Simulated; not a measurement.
Results of a calculation; reference values are marked as such.
Mc0.125+, configuration [Rn] 5f14 6d10 7s2 7p(1/2: 2, 3/2: 0.875) (fractional occupations, a model configuration). Code: a radial shooting solver on a logarithmic mesh with Libxc functionals. Model: Dirac Kohn-Sham, BLYP, spin-unpolarised, spherical densities, finite nucleus; Fermi nuclear charge, rms radius 6.1 fm (estimated from 0.836 A^(1/3) + 0.57 fm).

Normalised radial functions P(r) = r R(r) (large component), r in bohr:

```
   r/bohr * 6d3/2, o 6d5/2, + 7p3/2 (the largest magnitude, 0.964, reaches the edge; | marks zero, & curves that meet)
 0.001903                             &
 0.002233                             &
 0.002642                             &
   0.0031                             &
 0.003638                             &
 0.004304                             &
 0.005051                             &
 0.005975                             &
 0.007011                             &+
 0.008228                             &+
 0.009733                             &+
  0.01142                             o&
  0.01351                             |&
  0.01586                             |&+
  0.01861                             |o&
  0.02201                             | &
  0.02583                             | &*
  0.03056                             |+ o*
  0.03586                             |+  o*
  0.04242                             +    o*
  0.04978                             +     o*
  0.05841                            +|      &
   0.0691                           + |      &
  0.08109                           + |     &
  0.09592                           + |  *o
   0.1126                            +*o
   0.1321                         *o  +
   0.1563                     *o      | +
   0.1834                   *o        |  +
   0.2169                    &        |  +
   0.2546                        o*   | +
   0.3011                            +|o *
   0.3534                          +  |      o  *
   0.4147                         +   |           o *
   0.4906                         +   |            &
   0.5757                            +|      * o
    0.681                          *  o  +
   0.7991                *  o         |     +
   0.9378       *  o                  |      +
    1.109  * o                        |    +
    1.302  *o                         |+
     1.54     &                   +   |
    1.807         o*         +        |
    2.121              o *+           |
    2.509              +    o*        |
    2.944             +         o*    |
    3.483              +           &  |
    4.087                +          o*|
    4.835                  +         o*
    5.673                     +       &
    6.658                       +     &
    7.876                          +  &
    9.242                           + &
    10.93                            +&
    12.83                             &
```

6d3/2: eigenvalue -23.112 eV, 3 radial nodes at r = 0.111, 0.282, 0.653 bohr, <r> = 1.43 bohr, 90 % of the charge inside 2.11 bohr. 6d5/2: eigenvalue -18.222 eV, 3 radial nodes at r = 0.117, 0.295, 0.684 bohr, <r> = 1.53 bohr, 90 % of the charge inside 2.28 bohr. 7p3/2: eigenvalue -3.206 eV, 5 radial nodes at r = 0.0469, 0.130, 0.286, 0.596, 1.37 bohr, <r> = 3.78 bohr, 90 % of the charge inside 5.80 bohr.

Cost: the run behind this needed 0.29 s of wall time on one thread (processor not recorded).
